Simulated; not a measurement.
Reactions of CH3BCl2S (`CSB(Cl)Cl`).

Gas-phase electronic energies from the program, PBE0-D4/def2-TZVP geometries. CCSD(T)/CBS adds triple-zeta CCSD(T) − MP2 to the extrapolated MP2 energy (def2 sets, frozen cores). This one scheme is used for every species. Triplets are unrestricted, without spin–orbit coupling. def2 core potentials past Kr. For In, Se outer-core shells are correlated without core-valence functions, which leaves a few kJ/mol of doubt a bond. Scalar relativity is left out up to krypton. One conformer a species, not always the lowest.

```
                                                                 reaction  CCSD/CBS(def2) (kcal/mol)  CCSD(T)/CBS(def2) (kcal/mol)
                             `CSB(Cl)Cl` → `[CH2]` (triplet) + `SB(Cl)Cl`                      100.5                         103.6
              `CSB(Cl)Cl` + `[AlH2][SeH]` → `ClB(Cl)[SeH]` + `C[S][AlH2]`                        7.3                           7.3
                              `CSB(Cl)Cl` + H₂Se → `ClB(Cl)[SeH]` + CH₃SH                        3.5                           3.8
                                `CSB(Cl)Cl` + CH₃OH → `COB(Cl)Cl` + CH₃SH                      -14.2                         -13.2
`CSB(Cl)Cl` + `O=C=[N][In]([F])[F]` → `O=C=NB(Cl)Cl` + `C[S][In]([F])[F]`                      -13.2                         -12.7
                                     `CSB(Cl)Cl` + H₂O → `CSB(O)Cl` + HCl                      -10.4                          -9.6
                                         `CSB(Cl)Cl` + H₂ → `CSBCl` + HCl                       12.3                          13.7
                 `CSB(Cl)Cl` + `OCC(F)(F)F` → `FC(F)(F)COB(Cl)Cl` + CH₃SH                      -10.9                         -10.0
                             `CSB(Cl)Cl` + ethanol → `CCOB(Cl)Cl` + CH₃SH                      -15.0                         -14.1
                            `CSB(Cl)Cl` + HCl → boron trichloride + CH₃SH                        1.1                           1.8
```

Largest T1 diagnostic: 0.018, for `O=C=[N][In]([F])[F]`.

Wall-clock times of runs on species here (2 to 11 atoms): PBE0-D4/def2-TZVP relaxation (23 runs), 0.15 to 92 s each on 2 to 4 threads, plus one NVIDIA H100 GPU for 2 of the runs; PBE0-D4/def2-TZVP vibrational analysis (21 runs), 0.15 s to 2.5 min each on 2 to 4 threads, plus one NVIDIA H100 GPU for one of the runs. They ran on various AMD EPYC, Arm Neoverse and Intel Xeon processors (where recorded). Some hosts and some GPUs were shared with other jobs. The program was a development build.
